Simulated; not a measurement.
U79+, 13 electrons, occupied as [Ne] 3s2 3p1.

Calculated with a radial shooting solver on a logarithmic mesh with Libxc functionals: scalar-relativistic Kohn-Sham, exchange-only LDA, spin-polarised, spherical densities, point nucleus; open shells are filled with parallel spins first (spin-orbit coupling, left out, can overturn this in heavy ions).

Energy parts (hartree):
| part | energy |
|---|---|
| total | -19382.3720 |
| kinetic | 24061.1186 |
| electron-nucleus | -44611.2179 |
| Hartree | 1352.7735 |
| exchange | -185.0462 |

Orbitals (lengths in bohr, moments of r in powers of bohr; r(max) is where P^2 peaks; r(90%) holds 90 % of the orbital's charge):
orbital  occ.  eigenvalue (hartree)      <r>       <r^4>  r(90%)    r(max)
1s up       1             -4547.089  0.01363   1.948e-07  0.0253  0.008117
1s down     1             -4546.877  0.01363   1.948e-07  0.0252  0.008117
2s up       1             -1067.375  0.05668  0.00002534  0.0884   0.04801
2s down     1             -1067.185  0.05667  0.00002532  0.0884   0.04801
2p up       3             -933.5457  0.05262  0.00002258  0.0859   0.04093
2p down     3             -933.3134  0.05262  0.00002256  0.0858   0.04093
3s up       1             -433.8442   0.1376   0.0006880   0.201    0.1305
3s down     1             -433.1123   0.1376   0.0006887   0.201    0.1305
3p up       1             -395.2210   0.1386   0.0007501   0.206    0.1313
3p down     0             -394.4950   0.1386   0.0007512   0.206    0.1312

The highest occupied level is 3p up at -10754.5 eV. For comparison, the ionisation energy in NIST's Atomic Spectra Database is 11600 eV (theoretical). In exact Kohn-Sham theory the highest level is minus the ionisation energy; the functional's error, spin-orbit coupling or QED terms that a run lacks, the filling of open shells and the uncertainty of a tabulated value can all part the two.

Timing: the calculation behind this needed 0.17 s of wall time on one thread (processor not recorded).
